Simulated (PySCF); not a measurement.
**Bonding in HgF2**

Species: HgF2 (singlet state).
Cartesian coordinates in Å at the PBE0-D3(BJ)/def2-SVP level; atoms count from 1:
```xyz
3
HgF2 angstrom
Hg    -0.001   -0.001    0.000
F     -0.012   -0.015    1.916
F      0.013    0.016   -1.916
```

Bond orders from the PBE0/pcSseg-1 (def2-TZVP on Hg) density (PySCF). Geometry: PBE0-D3(BJ)/def2-SVP; no solvent, vibrations or thermal averaging. Atoms past krypton carry effective core potentials; spin–orbit coupling is left out.

Q: Give the Mayer order of every bond, beside its length.

A: 
```json
{"bond": "Hg1–F2", "length (Å)": "1.916", "Mayer order": "0.823"}
{"bond": "Hg1–F3", "length (Å)": "1.916", "Mayer order": "0.823"}
```

Q: Sum the orders of all bonds at each heavy atom with more than one neighbour.

A: Hg1 1.646. Orders between atoms that aren't bonded are not in these sums.

The Mayer order sums products of elements of PS (density times overlap matrix) between the two atoms' basis functions, so it depends on the basis set.

The PBE0/pcSseg-1 Hg:def2-TZVP NMR shielding run behind this (3 atoms in its input) took 2.7 s of wall time on one thread (processor not recorded).
